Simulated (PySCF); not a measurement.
calcium atom (Ca), singlet.

PySCF was given this input:
```python
from pyscf import gto, scf, dft, solvent

mol = gto.M(
    atom='''
Ca    0.000000    0.000000    0.000000
''',
    basis='def2-tzvp',
    charge=0,
    spin=0,
    verbose=3,
)

mf = dft.RKS(mol)
mf.xc = 'pbe0'
mf = mf.PCM()
mf.with_solvent.method = 'COSMO'
mf.with_solvent.eps = 78.3553
mf.kernel()
```

Task: What HOMO energy does PBE0/def2-TZVP, COSMO(water) in PySCF give?

Result: -4.00 eV

Task: Predict the total energy from PBE0/def2-TZVP, COSMO(water).

Result: -677.3763 Eh

Task: Estimate the HOMO-LUMO gap that PBE0/def2-TZVP, COSMO(water) returns for this input.

Result: 3.32 eV
